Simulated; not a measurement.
Compare A (`[CH3][GaH][SiH2]S`) with its isomer B (`[SiH3][CH2][GaH][SH]`).

Program: an electronic-structure code. Geometries: PBE0-D4/def2-TZVP. ΔE: electronic, gas phase. CCSD(T)/CBS adds triple-zeta CCSD(T) − MP2 to the extrapolated MP2 energy (def2 sets, frozen cores). DFT in def2-TZVPP. B3LYP here is the variant with VWN-RPA as its local correlation; programs differ in this. For Ga outer-core shells are correlated without core-valence functions, which leaves a few kJ/mol of doubt a bond. Scalar relativity is left out up to krypton. One conformer a species, not always the lowest. Close contacts that the SMILES don't draw, and that count in the energies: S···Ga 2.84 Å in `[CH3][GaH][SiH2]S`.

A:

```xyz
11

C    -1.1746    0.1096   -1.6908
Ga    0.3600   -0.5056   -0.6247
Si    0.1999   -0.5473    1.7333
S     0.9903    1.4834    1.3077
H    -0.8587    0.8391   -2.4384
H    -1.9469    0.5546   -1.0628
H    -1.6129   -0.7432   -2.2165
H     1.7905   -0.7849   -1.2133
H     1.1006   -1.2153    2.7109
H    -1.0976   -0.2541    2.3987
H     2.2494    1.0637    1.0959
```

B:

```xyz
11

Si    1.208    0.989   -0.187
C    -0.627    0.743    0.059
Ga   -1.077   -1.019    0.798
S    -0.696   -2.797   -0.449
H     1.719    0.016   -1.191
H     1.527    2.363   -0.662
H     1.941    0.759    1.089
H    -1.122    0.841   -0.913
H    -1.022    1.519    0.720
H    -1.674   -1.310    2.211
H    -0.176   -2.105   -1.476
```

Task: Which is lower in electronic energy at CCSD(T)/CBS, and by how much? (Estimate.)

Result: Computed: B, by 11.5 kcal/mol.

Task: Give E(B) − E(A) in kcal/mol with ωB97M-V, PBE-D4, r2SCAN-D4, CCSD/def2-TZVPP, CCSD(T)/def2-TZVPP, B3LYP, PBE0-D4. (Best estimate.)

Result: the program gave: ωB97M-V -11.0, PBE-D4 -6.6, r2SCAN-D4 -9.2, CCSD/def2-TZVPP -12.5, CCSD(T)/def2-TZVPP -11.7, B3LYP -10.7, PBE0-D4 -8.5. None reverses the order clearly.

Largest T1 diagnostic: 0.013.

From PBE to PBE0 (25 % exact exchange), in def2-TZVPP and without D4, E(B) − E(A) moves by −1.9 kcal/mol. In def2-TZVPP, CCSD(T) changes the Hartree–Fock value by +5.3 kcal/mol (the triples alone add +0.8 kcal/mol) and MP2 changes it by +4.5 kcal/mol.

Wall-clock times of runs on species here (11 atoms): PBE-D4/def2-TZVPP single point (2 runs), 2.4 to 2.6 s each; PBE0-D4/def2-TZVPP single point (2 runs), 3.3 to 3.6 s each; r2SCAN-D4/def2-TZVPP single point (2 runs), 4.8 to 5.5 s each; wB97M-V/def2-TZVPP single point (2 runs), 12 to 13 s each; PBE0-D4/def2-TZVP relaxation (2 runs), 29 to 48 s each; CCSD(T)/def2-TZVPP single point (2 runs), 2.3 to 2.6 min each. They ran on 4 threads of Arm Neoverse V2. The hosts were shared, and the program was a development build.
